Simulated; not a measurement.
Reactions of Cl2H4SiSn (`[SiH3][SnH]([Cl])[Cl]`).

Calculated with an electronic-structure code (gas phase, PBE0-D4/def2-TZVP geometries, no zero-point term in ΔE). CCSD(T)/CBS adds triple-zeta CCSD(T) − MP2 to the extrapolated MP2 energy (def2 sets, frozen cores). This one scheme is used for every species. Functionals use def2-TZVPP. B3LYP here is the variant with VWN-RPA as its local correlation; programs differ in this. Elements past krypton have def2 core potentials. For Br, Sc, Sn outer-core shells are correlated without core-valence functions, which leaves a few kJ/mol of doubt a bond. Scalar relativity is left out up to krypton. Each species was taken in one conformer, which may not be the lowest. Close contacts that the SMILES don't draw, and that count in the energies: Cl···B 2.39 Å in `CBC(F)Cl`.

```json
{"reaction": "`[SiH3][SnH]([Cl])[Cl]` + `O[SiH2][SiH2]O` → `O[SiH2][SiH2]O[SiH3]` + `[Cl][SnH2][Cl]`", "B3LYP-D4 (kJ/mol)": "-66", "ωB97M-V (kJ/mol)": "-66"}
{"reaction": "`[SiH3][SnH]([Cl])[Cl]` + `CBC(F)Cl` → `[SiH3][Sn]([Cl])([Cl])[Cl]` + `CBCF`", "B3LYP-D4 (kJ/mol)": "-142", "ωB97M-V (kJ/mol)": "-137"}
{"reaction": "`[SiH3][SnH]([Cl])[Cl]` + `C[O][Al]([OH])[F]` → `C[O][Al]([OH])[SiH3]` + `[F][SnH]([Cl])[Cl]`", "B3LYP-D4 (kJ/mol)": "155", "ωB97M-V (kJ/mol)": "155"}
{"reaction": "`[SiH3][SnH]([Cl])[Cl]` + `C[O][Al]([OH])[OH]` → `[Cl][SnH2][Cl]` + `C[O][Al]([OH])[O][SiH3]`", "B3LYP-D4 (kJ/mol)": "-70", "ωB97M-V (kJ/mol)": "-73"}
{"reaction": "`[SiH3][SnH]([Cl])[Cl]` + `C[SiH](F)Br` → `[SiH3][SnH2][Cl]` + `C[Si](F)(Cl)Br`", "B3LYP-D4 (kJ/mol)": "-4", "ωB97M-V (kJ/mol)": "-11"}
{"reaction": "`[SiH3][SnH]([Cl])[Cl]` + `C=C(F)SC` → `C[S][SnH]([Cl])[Cl]` + `C=C(F)[SiH3]`", "B3LYP-D4 (kJ/mol)": "-52", "ωB97M-V (kJ/mol)": "-54"}
{"reaction": "`[SiH3][SnH]([Cl])[Cl]` + `[OH][Sc]([F])[Cl]` → `[F][Sc]([Cl])[O][SiH3]` + `[Cl][SnH2][Cl]`", "B3LYP-D4 (kJ/mol)": "-68", "ωB97M-V (kJ/mol)": "-71"}
{"reaction": "`[SiH3][SnH]([Cl])[Cl]` + `CO[SiH2]N[SiH2]Cl` → `C[O][SnH]([Cl])[Cl]` + `[SiH3][SiH2]N[SiH2]Cl`", "B3LYP-D4 (kJ/mol)": "125", "ωB97M-V (kJ/mol)": "128"}
{"reaction": "`[SiH3][SnH]([Cl])[Cl]` + `C=C(F)CF` → `[F][SnH]([Cl])[Cl]` + `C=C([SiH3])CF`", "B3LYP-D4 (kJ/mol)": "-73", "ωB97M-V (kJ/mol)": "-77"}
{"reaction": "`[SiH3][SnH]([Cl])[Cl]` + `OBOCF` → `OB([SiH3])OCF` + `[Cl][SnH2][Cl]`", "B3LYP-D4 (kJ/mol)": "70", "ωB97M-V (kJ/mol)": "67"}
```

Give the CCSD(T)/CBS values in the same order. (Estimate.)

The program gave: -63, -142, 157, -69, -5, -58, -72, 120, -86, 70 kJ/mol.

Largest T1 diagnostic: 0.016, for `[OH][Sc]([F])[Cl]`.

Wall-clock times of runs on species here (5 to 14 atoms): PBE0-D4/def2-TZVPP single point (27 runs), 1.9 to 8 s each on 2 to 4 threads, plus one NVIDIA H100 GPU for 2 of the runs; B97M-V/def2-TZVPP single point (23 runs), 4.2 to 14 s each on 2 to 4 threads, plus one NVIDIA H100 GPU for one of the runs; PBE0-D4/def2-TZVP relaxation (27 runs), 11 s to 3.7 min each on 2 to 4 threads, plus one NVIDIA H100 GPU for 3 of the runs; PBE0-D4/def2-TZVP vibrational analysis (22 runs), 22 s to 6.3 min each on 2 to 4 threads, plus one NVIDIA H100 GPU for 2 of the runs. They ran on various AMD EPYC, Arm Neoverse and Intel Xeon processors (where recorded). Some hosts and some GPUs were shared, so the times are rough. The program was a development build.
